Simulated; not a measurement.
Consider the substitution at a C–N bond: `C#CNC(C)=O` + `C[SeH]` → `C#C[Se]C` + `CC(N)=O`.

Gas-phase electronic energies from the program, PBE0-D4/def2-TZVP geometries. CCSD(T)/CBS is the MP2 limit (def2-TZVPP, def2-QZVPP) plus CCSD(T) − MP2 in def2-TZVPP, frozen cores. DFT in def2-TZVPP. For Se outer-core shells are correlated without core-valence functions, which leaves a few kJ/mol of doubt a bond. Scalar relativity is left out up to krypton. Each species was taken in one conformer, which may not be the lowest.

`C#CNC(C)=O`:

```xyz
11

C    -2.727   -0.934   -0.710
C    -1.715   -0.506   -0.231
N    -0.588   -0.025    0.314
C     0.612    0.076   -0.378
C     1.757    0.587    0.454
O     0.714   -0.244   -1.532
H    -3.621   -1.314   -1.142
H    -0.615    0.262    1.279
H     2.345   -0.266    0.801
H     1.438    1.165    1.323
H     2.398    1.200   -0.178
```

`C[SeH]`:

```xyz
6

C    -0.333   -0.178    0.394
Se    1.389    0.084   -0.479
H    -0.787    0.780    0.640
H    -0.123   -0.723    1.314
H    -0.994   -0.772   -0.233
H     0.847    0.808   -1.636
```

`C#C[Se]C`:

```xyz
8

C    -1.751   -0.965   -1.235
C    -1.243   -0.086   -0.585
Se   -0.537    1.280    0.388
C     1.198    0.473    0.754
H    -2.197   -1.743   -1.808
H     1.063   -0.446    1.319
H     1.719    0.285   -0.182
H     1.748    1.202    1.349
```

`CC(N)=O`:

Z-matrix (Å, degrees):
```
C
C 1 1.509
H 1 1.091 2 108.4
H 1 1.091 2 113.9 3 121.6
H 1 1.090 2 108.5 3 -116.4
N 2 1.357 1 115.7 3 -115.7
O 2 1.212 1 122.1 3 63.9
H 6 1.002 2 122.4 1 -0.1
H 6 1.005 2 118.3 1 179.1
```

(1) Is it downhill or uphill in electronic energy at CCSD(T)/CBS, and by how much? (Estimate.)

(2) What do these levels give: r2SCAN-D4, ωB97X-V, PBE0, SCS-MP2/def2-TZVPP, MP2/CBS(def2), CCSD/CBS(def2)? (An estimate is asked.)

Largest T1 diagnostic among the species: 0.015.

## Answers

(1) Computed: Downhill: ΔE = -0.42 eV.

(2) The calculation gave: r2SCAN-D4 -0.36, ωB97X-V -0.35, PBE0 -0.34, SCS-MP2/def2-TZVPP -0.46, MP2/CBS(def2) -0.48, CCSD/CBS(def2) -0.40 eV.

In def2-TZVPP, CCSD(T) changes the Hartree–Fock value by −0.09 eV (the triples alone add −0.02 eV) and MP2 changes it by −0.15 eV.

Wall times of runs on species here (6 to 11 atoms): PBE0-D4/def2-TZVPP single point (4 runs), 1.5 to 3.5 s each; r2SCAN-D4/def2-TZVPP single point (4 runs), 2.8 to 5.5 s each; wB97X-V/def2-TZVPP single point (4 runs), 4.1 to 9.5 s each; PBE0-D4/def2-TZVP relaxation (4 runs), 9.5 to 28 s each; PBE0-D4/def2-TZVP vibrational analysis (3 runs), 43 s to 2.3 min each; CCSD(T)/def2-TZVPP single point (4 runs), 17 s to 3.4 min each. They ran on 2 to 4 threads of Arm Neoverse V1 (where recorded). Some hosts were shared, so the times are rough. The program was a development build.
